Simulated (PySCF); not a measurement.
Ti(F)2(OH)2 (F2H2O2Ti), SMILES [F][Ti]([F])([OH])[OH], multiplicity 1. Atoms are numbered in the order given.

```xyz
7

Ti     0.0163    -0.0075    -0.0022
F      0.9505     1.2168    -0.8404
F      1.0425    -0.7432     1.2181
O     -0.5159    -1.2473    -1.1564
H     -1.3775    -1.6106    -1.3956
O     -1.3850     0.7390     0.7726
H     -1.7113     1.5784     1.1164
```
Charge 0, spin multiplicity 1.

Geometry optimised at B3LYP-D3(BJ)/def2-SVP. The multiplicity is an assumed one; no other spin state was optimised. The structure was generated by enumeration; whether it is a known compound was not checked. Other conformers were not sampled.

Level of theory: PySCF with M06-2X/def2-TZVP.

ESP charges are fitted to the potential on shells at 1.4 to 2.0 van der Waals radii. Atomic charges (e):

```tsv
atom	meta-Löwdin	Löwdin	IAO	ESP fit	Mulliken
Ti1	1.74	0.58	1.79	?	1.73
F2	-0.50	-0.21	-0.51	?	-0.48
F3	-0.50	-0.21	-0.51	?	-0.48
O4	-0.74	-0.26	-0.77	?	-0.74
H5	0.37	0.19	0.39	?	0.36
O6	-0.75	-0.26	-0.77	?	-0.75
H7	0.37	0.19	0.39	?	0.36
```

Problem. Some entries are withheld; supply them. (An estimate is asked for; the answer gives what the named calculation found.)

Solution. 
- Ti1, ESP fit: 1.40
- F2, ESP fit: -0.39
- F3, ESP fit: -0.38
- O4, ESP fit: -0.74
- H5, ESP fit: 0.45
- O6, ESP fit: -0.83
- H7, ESP fit: 0.49
